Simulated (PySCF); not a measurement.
C3H7, charge +1, singlet, at a GFN2-xTB geometry (a state made from the parent by changing its charge), with bond 5-1 at 1.6 times its length. Base run: TPSS/def2-SV(P) (PySCF).

The PySCF input:
```python
from pyscf import gto, scf, dft

mol = gto.Mole()
mol.atom = '''
    C     1.24701992    0.22197963    0.19072894
    C     0.03215475   -0.27921982   -0.35640899
    C    -1.27506950    0.02159251    0.12017772
    H     1.91425546   -0.61745011    0.44033137
    H     1.04795854    1.28540800    1.55371232
    H     1.83835994    0.70493350   -0.60250462
    H     0.10928443   -0.94898519   -1.21132822
    H    -1.81431902   -0.91369587    0.33603075
    H    -1.89021454    0.40868774   -0.70680523
    H    -1.30460378    0.69377365    0.97469641
'''
mol.basis = 'def2-sv(p)'
mol.charge = 1
mol.verbose = 4
mol.build()

mf = dft.RKS(mol)
mf.xc = 'tpss'
mf.kernel()
```

Variants of this job, named by their change:

```
change                                                                            ΔE vs base (mEh)  SCF cycles
--------------------------------------------------------------------------------  ----------------  ----------
base                                                                                         0.000           9
level_shift = 0.3 (with mf.max_cycle = 100)                                                  0.000          12
conv_tol_grad = 1e-7                                                                         0.000          12
conv_tol = 1e-7                                                                              0.000           8
solver = newton; init_guess = 1e                                                             0.000           -
init_guess = atom                                                                            0.000          10
init_guess = 1e                                                                              0.000          14
conv_tol = 1e-12                                                                             0.000          12
level_shift = 1.0 (with mf.max_cycle = 100)                                                  0.000          33
init_guess = huckel                                                                          0.000          12
init_guess = mod_huckel                                                                      0.000          12
diis = off; damp = 0.6 (with mf.diis_start_cycle = 200; with mf.max_cycle = 150)             0.000          17
init_guess = sap                                                                             0.000          12
```
